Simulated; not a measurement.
Program: an electronic-structure code. Geometries: PBE0-D4/def2-TZVP. ΔE: electronic, gas phase. CBS: MP2 limit from def2 TZ/QZ plus the TZ coupled-cluster correction, frozen cores. This one scheme is used for every species. DFT in def2-TZVPP. HSE06 is defined as in plane-wave codes. Each species was taken in one conformer, which may not be the lowest.

Consider the substitution at a C–S bond: `SC1=C[SiH2]1` + NH₃ → `NC1=C[SiH2]1` + H₂S.

```csv
level,ΔE (eV)
LDA (SPW92),-0.08
r2SCAN-D4,0.06
PBE0-D4,0.03
r2SCAN0-D4,0.04
HSE06-D4,0.04
BHLYP,-0.01
MP2/def2-TZVPP,0.14
HF/def2-QZVPP,-0.02
```

(1) What does CCSD(T)/CBS give? (Estimate.)

Largest T1 diagnostic among the species: 0.014.

Results:

(1) Computed: +0.12 eV. The listed levels differ from it by -0.20, -0.06, -0.09, -0.08, -0.08, -0.13, 0.02, -0.14 eV.

Leaving LDA and LC-ωPBE aside and taking each functional with its dispersion term where it has one, the values, not all of them listed here, spread over 0.09 eV, from CAM-B3LYP-D4 to revPBE-D4. LDA lies −0.11 eV from PBE without D4. In def2-TZVPP, CCSD(T) changes the Hartree–Fock value by +0.12 eV (the triples alone add +0.03 eV) and MP2 changes it by +0.16 eV. From BLYP to BHLYP (50 % exact exchange), in def2-TZVPP and without D4, ΔE moves by −0.05 eV.

CCSD(T)/CBS has its own doubt, a few kJ/mol and more with outer-core shells, so smaller differences from it don't rank the levels.

Wall times of runs on species here (3 to 9 atoms): revPBE-D4/def2-TZVPP single point (4 runs), 0.15 to 3.8 s each; PBE0-D4/def2-TZVP vibrational analysis (4 runs), 2.9 s to 4.1 min each. They ran on 2 threads of various AMD EPYC, Arm Neoverse and Intel Xeon processors (where recorded). Some hosts were shared with other jobs. The program was a development build.
